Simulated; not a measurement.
The numbers below are computed, except where a source is named.
Initial-state core-level shifts of neutral californium when its valence configuration changes from [Rn] 5f10 7s2. Level of theory: Dirac Kohn-Sham, PBE, spin-unpolarised, spherical densities, point nucleus; open shells are shared between the two j in proportion to 2j + 1 (a radial shooting solver on a logarithmic mesh with Libxc functionals). Shifts are changes of the shell-averaged eigenvalues in eV (positive: less bound).

valence                   2s       3s       4s       6s
5f8 6d2 7s2          -10.657  -11.329  -11.244   -7.261
5f8 7s2 7p2          -16.355  -16.975  -16.882  -12.985
5f8 6d4               -9.063   -9.757   -9.675   -5.570
5f8 6d1 7s1 7p2      -14.929  -15.576  -15.491  -11.566
5f10 7s1 7p1          -1.703   -1.688   -1.691   -1.762
5f8 7p4              -19.167  -19.774  -19.685  -15.771
5f9 6d1 7s2           -5.241   -5.537   -5.509   -3.772
5f9 7s2 7p1           -7.808   -8.080   -8.052   -6.428
5f8 6d1 7s0.5 7p2.5  -15.642  -16.286  -16.202  -12.278

Run times: 10 timed runs behind this took 0.3 to 0.33 s of wall time each (median 0.32 s), on one thread (processor not recorded).
